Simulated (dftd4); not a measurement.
The dftd4 input:
```
$ dftd4 mol.xyz --func r2scan --charge 1 --json dftd4.json --noedisp --property

# file mol.xyz
9

C     -0.72438958    -0.87288884    -0.09129060
N      0.55762667    -1.03705194    -0.15259445
N      1.09045631     0.16973986    -0.01179850
C      0.15167649     1.09037013     0.13747465
N     -1.01674140     0.44847481     0.09012567
H     -1.44403652    -1.66418423    -0.17208821
H      2.10037297     0.28380633    -0.02835101
H      0.29970022     2.14638776     0.27058309
H     -1.93914925     0.86096327     0.17262278
```

### Question
What does this run give for the partial charges in atom order, dispersion energy?

### Answer

```json
{
 "partial_charges_in_atom_order": "C1 0.30, N2 -0.09, N3 -0.23, C4 0.27, N5 -0.38, H6 0.23, H7 0.34, H8 0.22, H9 0.34",
 "dispersion_energy": "-0.81 kcal/mol"
}
```
